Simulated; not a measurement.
Isolated molecules relaxed with PBE0-D4/def2-TZVP; ΔE leaves out vibrations. CBS: MP2 limit from def2 TZ/QZ plus the TZ coupled-cluster correction, frozen cores. DFT in def2-TZVPP. B3LYP here is the variant with VWN-RPA as its local correlation; programs differ in this. def2 core potentials past Kr. For Ge, Te outer-core shells are correlated without core-valence functions, which leaves a few kJ/mol of doubt a bond. Scalar relativity is left out up to krypton. One conformer a species, not always the lowest.

`[SiH3][Te]CCl` + `[OH][GeH2][O][SiH3]` → `[SiH3][O][GeH2][O][SiH3]` + `ClC[TeH]`  (ligand exchange at the Si–Te bond)

`[SiH3][Te]CCl`:

```xyz
9

Si    0.850    1.489    0.322
Te   -0.792   -0.070    1.361
C    -0.788   -1.408   -0.337
Cl   -1.867   -2.773   -0.044
H     1.057    2.576    1.310
H     2.138    0.803    0.042
H     0.326    2.050   -0.950
H     0.217   -1.792   -0.490
H    -1.141   -0.875   -1.215
```

`[OH][GeH2][O][SiH3]`:

```xyz
10

O     1.307   -1.691   -0.393
Ge   -0.167   -0.968   -1.056
O    -0.842    0.152    0.136
Si   -0.249    1.446    0.945
H     1.141   -2.277    0.349
H    -1.262   -2.018   -1.279
H     0.296   -0.198   -2.294
H     0.479    1.019    2.169
H    -1.391    2.310    1.336
H     0.687    2.226    0.086
```

`[SiH3][O][GeH2][O][SiH3]`:

Z-matrix (Å, degrees):
```
Si
O 1 1.639
H 1 1.490 2 110.6
H 1 1.484 2 108.1 3 119.8
H 1 1.486 2 110.7 3 -120.4
Ge 2 1.764 1 134.6 3 36.1
O 6 1.764 2 107.8 1 59.7
H 6 1.531 2 110.0 1 -55.6
H 6 1.531 2 106.1 1 177.5
Si 7 1.639 6 134.6 2 59.6
H 10 1.486 7 110.7 6 -84.3
H 10 1.484 7 108.1 6 155.8
H 10 1.490 7 110.6 6 36.1
```

`ClC[TeH]`:

Cartesian coordinates in Å:
```
Cl -1.170 -0.088 -1.777
C -0.214 0.341 -0.355
Te 0.352 -1.463 0.678
H 0.675 0.870 -0.686
H -0.824 0.962 0.293
H 1.180 -0.621 1.847
```

(1) Is it downhill or uphill in electronic energy at CCSD(T)/CBS, and by how much? (Best estimate.)

(2) What do these levels give: PBE0-D4, ωB97X-V, B2PLYP, PBE0, B3LYP, HF/def2-TZVPP, SCS-MP2/def2-TZVPP, CCSD(T)/def2-TZVPP, HF/def2-QZVPP, MP2/def2-QZVPP, MP2/CBS(def2), CCSD/CBS(def2)? (Best estimate.)

Largest T1 diagnostic among the species: 0.012.

## Answers

(1) The calculation gave: Downhill: ΔE = -40.7 kJ/mol.

(2) Computed: PBE0-D4 -29.5, ωB97X-V -43.9, B2PLYP -44.9, PBE0 -28.6, B3LYP -43.9, HF/def2-TZVPP -64.6, SCS-MP2/def2-TZVPP -48.5, CCSD(T)/def2-TZVPP -46.1, HF/def2-QZVPP -66.7, MP2/def2-QZVPP -38.2, MP2/CBS(def2) -35.1, CCSD/CBS(def2) -44.4 kJ/mol.

In def2-TZVPP, CCSD(T) changes the Hartree–Fock value by +18.5 kJ/mol (the triples alone add +3.7 kJ/mol) and MP2 changes it by +24.1 kJ/mol. From PBE to PBE0 (25 % exact exchange), in def2-TZVPP and without D4, ΔE moves by −6.0 kJ/mol.

Wall-clock times of runs on species here (6 to 13 atoms): PBE0-D4/def2-TZVPP single point (4 runs), 2.6 to 3.4 s each; wB97X-V/def2-TZVPP single point (4 runs), 5 to 8.5 s each; MP2/def2-QZVPP single point (4 runs), 12 to 26 s each; PBE0-D4/def2-TZVP relaxation (4 runs), 20 to 41 s each; PBE0-D4/def2-TZVP vibrational analysis (3 runs), 71 s to 2.4 min each; CCSD(T)/def2-TZVPP single point (4 runs), 51 s to 3.6 min each. They ran on 2 to 8 threads of AMD EPYC 7B13 or Arm Neoverse V1. The hosts were shared with other jobs. The program was a development build.
